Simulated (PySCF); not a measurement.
phosphorus atom (P), quartet; WB97X/def2-TZVP (PySCF).

This input is right and runs as meant.

Here is a job for PySCF.
```python
from pyscf import gto, scf, dft

mol = gto.Mole()
mol.atom = '''
    P     0.000000    0.000000    0.000000
'''
mol.basis = 'def2-tzvp'
mol.charge = 0
mol.spin = 3
mol.verbose = 5
mol.build()

mf = dft.UKS(mol)
mf.xc = 'wb97x'
mf.kernel()
mf.analyze()
```

It converges to -341.25312 Eh.

Edit:
```diff
 mf.xc = 'wb97x'
+mf.max_cycle = 4
 mf.kernel()
```

Q: Predict the outcome of the edited job.

A: max_cycle is too small for the SCF. The run doesn't converge: `SCF not converged.`.

Edit:
```diff
 mf = dft.UKS(mol)
-mf.xc = 'wb97x'
+mf.XC = 'wb97x'
 mf.kernel()
```

Q: Predict the outcome of the edited job.

A: The functional was set on a name that is no attribute, so the default LDA ran. The run ends without an error, but with the wrong result: -339.98936 Eh against -341.25312 Eh for the correct input (793.0 kcal/mol). Signs: functional in use LDA,VWN in place of wb97x.

Edit:
```diff
 mf.xc = 'wb97x'
+mf.disp = 'd3-bj'
 mf.kernel()
```

Q: Predict the outcome of the edited job.

A: The dispersion key is misspelt. The program stops before any SCF cycle: `ValueError: Unknown dispersion version d3-bj.`.
